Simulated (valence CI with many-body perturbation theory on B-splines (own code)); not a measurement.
Fr LXXXIII: electric-dipole lines

Calculated by valence CI with perturbative core correlation (CI+MBPT): three valence electrons over a frozen Dirac-Fock core [He], a basis of 11 s, 11 p, 10 d, 8 f, 5 g, 2 h functions for each j, with the one-electron correlation potential Σ1 (screened to all orders), the two-electron term Σ2, the three-electron term Σ3, Breit, model QED; selected single and double excitations, second order for the rest, scaled by the run's own slope (own B-spline code, finite nucleus).

No measured spectrum was set against this ion. As an estimate, large intervals hold to a few tenths of a per cent, small ones and those within an open d or f shell to about a per cent.

Lines 51 to 100 of 589 in falling wavelength, among levels below 24456 eV, chosen from the strongest by gf and those to the six lowest levels. Wavelengths and rates use the calculated energies. Electric multipoles are in the length gauge, E1 and E2 with the static RPA response of the core. Weak lines are less certain than strong ones. Lines between different terms over intervals too small for the method are left out, as are lines whose strength nearly cancels. The highest levels of a list are the least certain.

Levels are named by their leading jj configuration (3d3/2^4 stands for four electrons in 3d with j = 3/2), which in mixed levels can hold well under half, so a name can repeat and another be missing. Letters in brackets count levels of one name in rising energy.

```
λ vac (nm)                          Upper                          Lower   A (s⁻¹)  log gf  Branch %
     4.147     (2s 2p1/2 3d5/2) J=5/2 [a]     (2s 2p1/2 3p3/2) J=3/2 [a]  1.54e+11   -0.62       0.0
     4.138          (2p3/2^2 3d5/2) J=7/2          (2p3/2^2 3p3/2) J=5/2  1.25e+11   -0.59       0.1
     4.130          (2p3/2^2 3d5/2) J=9/2          (2p3/2^2 3p3/2) J=7/2  1.62e+11   -0.38       0.1
     4.127      (2p3/2^2 3d5/2) J=5/2 [b]      (2p3/2^2 3p3/2) J=3/2 [b]  1.51e+11   -0.64       0.0
     4.120      (2p1/2 2p3/2 3d5/2) J=9/2      (2p1/2 2p3/2 3p3/2) J=7/2  1.31e+11   -0.48       0.2
     4.110         (2s 2p1/2 3d5/2) J=7/2         (2s 2p1/2 3p3/2) J=5/2  1.11e+11   -0.65       0.0
     4.106         (2s 2p1/2 2p3/2) J=5/2             (2s^2 2p3/2) J=3/2  1.27e+10   -1.72      85.8
     4.100     (2s 2p3/2 3d5/2) J=5/2 [b]     (2s 2p3/2 3p3/2) J=3/2 [b]  1.49e+11   -0.65       0.0
     4.073     (2s 2p1/2 3d5/2) J=5/2 [b]     (2s 2p1/2 3p3/2) J=3/2 [b]  1.40e+11   -0.68       0.0
     4.055     (2s 2p3/2 3d5/2) J=7/2 [b]     (2s 2p3/2 3p3/2) J=5/2 [b]  1.82e+11   -0.45       0.0
     4.028             (2s^2 3d5/2) J=5/2             (2s^2 3p3/2) J=3/2  1.83e+11   -0.57       0.0
     3.403             (2s 2p1/2^2) J=1/2             (2s^2 2p1/2) J=1/2  4.06e+10   -1.85     100.0
     3.314          (2p1/2^2 2p3/2) J=3/2         (2s 2p1/2 2p3/2) J=1/2  1.99e+10   -1.88       0.0
     3.087     (2s 2p1/2 4d3/2) J=3/2 [b]     (2s 2p1/2 4p1/2) J=1/2 [b]  7.44e+11   -0.37       0.0
     3.052         (2s 2p1/2 4d3/2) J=1/2     (2s 2p1/2 4p1/2) J=1/2 [b]  1.23e+12   -0.46       0.1
     3.025             (2s^2 4d3/2) J=3/2             (2s^2 4p1/2) J=1/2  1.42e+12   -0.11       0.1
     3.019     (2s 2p1/2 4d3/2) J=3/2 [a]     (2s 2p1/2 4p1/2) J=1/2 [a]  1.40e+12   -0.12       0.2
     3.015         (2s 2p1/2 4d3/2) J=5/2         (2s 2p1/2 4p1/2) J=3/2  1.40e+12    0.06       0.3
     3.006          (2p1/2^2 4d3/2) J=3/2          (2p1/2^2 4p1/2) J=1/2  1.29e+12   -0.16       0.3
     2.968     (2s 2p1/2 4d3/2) J=3/2 [b]         (2s 2p1/2 4p1/2) J=3/2  6.74e+11   -0.45       0.0
     2.951     (2s 2p1/2 4p3/2) J=3/2 [b]        (2s 2p1/2 4s) J=1/2 [b]  9.97e+11   -0.28       0.2
     2.917         (2s 2p1/2 4p3/2) J=1/2        (2s 2p1/2 4s) J=1/2 [b]  1.63e+12   -0.38       0.3
     2.898     (2s 2p1/2 4p3/2) J=3/2 [a]        (2s 2p1/2 4s) J=1/2 [a]  1.86e+12   -0.03       0.6
     2.891             (2s^2 4p3/2) J=3/2                (2s^2 4s) J=1/2  1.91e+12   -0.02       1.5
     2.880         (2s 2p1/2 4p3/2) J=5/2            (2s 2p1/2 4s) J=3/2  1.87e+12    0.14       1.5
     2.877          (2p1/2^2 4p3/2) J=3/2             (2p1/2^2 4s) J=1/2  1.64e+12   -0.09       0.3
     2.873     (2s 2p1/2 4p3/2) J=3/2 [b]            (2s 2p1/2 4s) J=3/2  8.69e+11   -0.37       0.2
     2.643          (2p1/2^2 2p3/2) J=3/2         (2s 2p1/2 2p3/2) J=5/2  1.12e+11   -1.33       0.2
     1.305  (2p1/2 2p3/2 3d3/2) J=5/2 [b]  (2p1/2 2p3/2 3p1/2) J=3/2 [b]  2.51e+12   -0.41       0.1
     1.300     (2s 2p1/2 3d3/2) J=3/2 [b]     (2s 2p1/2 3p1/2) J=1/2 [b]  2.39e+12   -0.62       0.1
     1.297  (2p1/2 2p3/2 3d3/2) J=3/2 [b]  (2p1/2 2p3/2 3p1/2) J=3/2 [b]  2.67e+12   -0.57       0.1
     1.265     (2s 2p3/2 3d3/2) J=5/2 [a]     (2s 2p3/2 3p1/2) J=3/2 [a]  2.09e+12   -0.52       0.1
     1.265     (2s 2p3/2 3d3/2) J=5/2 [a]         (2s 2p3/2 3p1/2) J=5/2  2.39e+12   -0.46       0.1
     1.261     (2s 2p3/2 3d3/2) J=3/2 [b]         (2s 2p3/2 3p1/2) J=1/2  2.42e+12   -0.64       0.1
     1.258          (2p3/2^2 3d3/2) J=7/2          (2p3/2^2 3p1/2) J=5/2  4.61e+12   -0.06       0.1
     1.257     (2s 2p3/2 3d3/2) J=5/2 [b]     (2s 2p3/2 3p1/2) J=3/2 [b]  4.58e+12   -0.19       0.1
     1.257      (2p3/2^2 3d3/2) J=3/2 [a]          (2p3/2^2 3p1/2) J=3/2  3.63e+12   -0.46       0.1
     1.256          (2p3/2^2 3d3/2) J=5/2          (2p3/2^2 3p1/2) J=5/2  2.46e+12   -0.46       0.1
     1.255          (2p3/2^2 3d3/2) J=5/2          (2p3/2^2 3p1/2) J=3/2  2.16e+12   -0.51       0.1
     1.255     (2s 2p3/2 3d3/2) J=3/2 [a]     (2s 2p3/2 3p1/2) J=3/2 [a]  3.66e+12   -0.46       0.1
     1.254      (2p3/2^2 3d3/2) J=3/2 [b]          (2p3/2^2 3p1/2) J=1/2  4.53e+12   -0.37       0.1
     1.253             (2s^2 3d3/2) J=3/2             (2s^2 3p1/2) J=1/2  4.45e+12   -0.38       0.1
     1.252         (2s 2p3/2 3d3/2) J=7/2         (2s 2p3/2 3p1/2) J=5/2  4.50e+12   -0.07       0.1
     1.252          (2p1/2^2 3d3/2) J=3/2          (2p1/2^2 3p1/2) J=1/2  4.58e+12   -0.37       0.8
     1.250  (2p1/2 2p3/2 3d3/2) J=5/2 [a]  (2p1/2 2p3/2 3p1/2) J=3/2 [a]  3.62e+12   -0.29       0.8
     1.250          (2p3/2^2 3p3/2) J=5/2             (2p3/2^2 3s) J=3/2  3.23e+12   -0.34       0.3
     1.248     (2s 2p1/2 3d3/2) J=3/2 [a]     (2s 2p1/2 3p1/2) J=1/2 [a]  4.40e+12   -0.39       0.5
     1.248          (2p3/2^2 3d3/2) J=1/2          (2p3/2^2 3p1/2) J=3/2  4.71e+12   -0.66       0.1
     1.248          (2p3/2^2 3p3/2) J=1/2             (2p3/2^2 3s) J=3/2  6.82e+12   -0.50       0.7
     1.245     (2s 2p3/2 3d3/2) J=1/2 [a]     (2s 2p3/2 3p1/2) J=3/2 [a]  4.82e+12   -0.65       0.1
```

Cost: the calculation behind this took 94 s on one thread of Arm Neoverse V1. The host was shared with other jobs, which can slow a run.
